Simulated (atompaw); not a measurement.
Pseudopotential generation for astatine: PAW (atompaw), PBEsol, scalar-relativistic.

At (Z = 85), PAW, made with atompaw 4.2.0.5 (PBEsol, scalar-relativistic). Core [Xe] 4f14, reference 5d10 6s1.5 6p5.5. Waves: 6s (bound): rc 1.85 bohr; 6s channel at -1.1 Ry: rc 1.85 bohr; 6p (bound): rc 2.45 bohr; 6p channel at 4.1 Ry: rc 2.45 bohr; 5d (bound): rc 0.40 bohr; 5d channel at -1.75 Ry: rc 0.40 bohr. Local part: troulliermartins scheme with l = 3 at 0 Ry, radius 2.30 bohr. Core correction: smooth core density matched at 1.95 bohr. Augmentation charge: sinc compensation charge, radius 2.05 bohr; PAW radius 2.45 bohr; waves and projectors: custom rrkj vanderbiltortho.

Results:

| Item | Value |
| --- | --- |
| Lowest eigenvalue of the overlap operator | 0.37 (s channel) |
| Overlap eigenvalues printed by atompaw (projector basis) | 0.115, 0.389, 5.64, 7.56, 7.7e+03, 2.07e+04 |
| Warning | the pseudo core plus compensation charge is negative at some radii, so no UPF file was written |
| Share of each valence orbital outside the PAW sphere | 6s 20 %, 6p 50 %, 5d 1 % |

A Bessel basis up to 400 Ry misses an occupied level by 0.07 Ry, so cutoffs and ghosts were not judged. The 5d radius (0.40 bohr) lies inside the outermost node of the all-electron wave (0.49 bohr), which a nodeless pseudo-wave cannot match soundly.

Generation and tests took about 13 s on one core of a shared server CPU.
